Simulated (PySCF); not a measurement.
# ²⁹Si chemical shifts

PySCF calculation with geometry from GFN2-xTB and σ from GIAO-PBE0/pcSseg-1; a single conformation, equivalent nuclei averaged, non-relativistic, no solvent.

Shieldings were converted by a linear fit to measured shifts: ²⁹Si (scatter 8.9 ppm rms, 25.8 ppm with the 6 outliers that the fit left out vs TMS, solution or neat liquid). Occasional misses reach two or three times the rms, and more in compound classes unlike the fitted ones.

Give the ²⁹Si shifts of `[SiH3]SC1=CCC1`, `C[SiH2]C#CC(=O)C=O`, `O=CO[SiH]1SCCS1`, `C=CS[SiH2][SiH2][SiH2][SiH3]`, `CSC[SiH]1[SiH2][SiH2][SiH2]1`, `C[SiH2]c1ccc(C(=O)O)o1`, `C#C[SiH2]SCC`.

## Answers


```
                                            compound                                                    environment  δ (ppm)
                                      [SiH3]SC1=CCC1                                       silicon bonded to S, 3 H    -58.6
                                  C[SiH2]C#CC(=O)C=O                                     silicon bonded to 2 C, 2 H    -61.4
                                     O=CO[SiH]1SCCS1              silicon bonded to O, 2 S, H, in a 5-membered ring     11.0
 [CH2:1]=[CH:2][S:3][SiH2:4][SiH2:5][SiH2:6][SiH3:7]                              Si4: silicon bonded to S, Si, 2 H    -58.6
 [CH2:1]=[CH:2][S:3][SiH2:4][SiH2:5][SiH2:6][SiH3:7]                                 Si7: silicon bonded to Si, 3 H    -99.8
 [CH2:1]=[CH:2][S:3][SiH2:4][SiH2:5][SiH2:6][SiH3:7]                               Si5: silicon bonded to 2 Si, 2 H   -113.0
 [CH2:1]=[CH:2][S:3][SiH2:4][SiH2:5][SiH2:6][SiH3:7]                               Si6: silicon bonded to 2 Si, 2 H   -113.6
[CH3:1][S:2][CH2:3][SiH:4]1[SiH2:5][SiH2:6][SiH2:7]1        Si4: silicon bonded to C, 2 Si, H, in a 4-membered ring    -33.4
[CH3:1][S:2][CH2:3][SiH:4]1[SiH2:5][SiH2:6][SiH2:7]1  Si5/7: silicon bonded to 2 Si, 2 H, in a 4-membered ring (×2)    -82.2
[CH3:1][S:2][CH2:3][SiH:4]1[SiH2:5][SiH2:6][SiH2:7]1         Si6: silicon bonded to 2 Si, 2 H, in a 4-membered ring    -86.3
                              C[SiH2]c1ccc(C(=O)O)o1                                     silicon bonded to 2 C, 2 H    -52.7
                                        C#C[SiH2]SCC                                    silicon bonded to C, S, 2 H    -52.7
```

Cost: 7 timed runs behind this (PBE0/pcSseg-1 NMR shielding; inputs of 14 to 19 atoms) took 18 s to 1.7 min of wall time each (median 50 s), on one thread of various Arm Neoverse and Intel Xeon processors (where recorded). Some hosts were shared with other jobs, which can slow a run.
